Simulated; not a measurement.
Gas-phase electronic energies from the program, PBE0-D4/def2-TZVP geometries. CCSD(T)/CBS adds triple-zeta CCSD(T) − MP2 to the extrapolated MP2 energy (def2 sets, frozen cores). This one scheme is used for every species. Functionals use def2-TZVPP. For Mg outer-core shells are correlated without core-valence functions, which leaves a few kJ/mol of doubt a bond. One conformer a species, not always the lowest.

Consider the substitution at a C–N bond: `CN([SiH3])[SiH2]F` + `[OH][Mg][SH]` → `C[O][Mg][SH]` + `F[SiH2]N[SiH3]`.

CCSD(T)/CBS gives +0.18 eV.

(1) Another level gave +0.17 eV. Which?
A. HF/def2-TZVPP
B. MP2/def2-TZVPP
C. PBE-D4/def2-TZVPP
D. PBE0/def2-TZVPP

Largest T1 diagnostic among the species: 0.011.

## Answers

(1) C. PBE-D4 0.17, PBE0 0.12, MP2/def2-TZVPP 0.23, HF/def2-TZVPP -0.01 eV.

The D4 term adds +0.08 eV with B3LYP and +0.05 eV with PBE0; it sums over pairs of atoms, weighted by their polarisabilities, and B3LYP, whose exchange is more repulsive, gets the larger term. In def2-TZVPP, CCSD(T) changes the Hartree–Fock value by +0.18 eV (the triples alone add +0.02 eV) and MP2 changes it by +0.23 eV.

B3LYP here is the variant with VWN-RPA as its local correlation; programs differ in this.

CCSD(T)/CBS has its own doubt, a few kJ/mol and more with outer-core shells, so smaller differences from it don't rank the levels.

Wall-clock times of runs on species here (5 to 13 atoms): PBE-D4/def2-TZVPP single point (4 runs), 1.1 to 3.2 s each on 2 to 4 threads; PBE0-D4/def2-TZVP vibrational analysis (3 runs), 24 to 52 s each on 2 threads, plus one NVIDIA H100 GPU for one of the runs. They ran on AMD EPYC 7R13 or Intel Xeon Platinum 8581C (where recorded). Some hosts and some GPUs were shared, so the times are rough. The program was a development build.
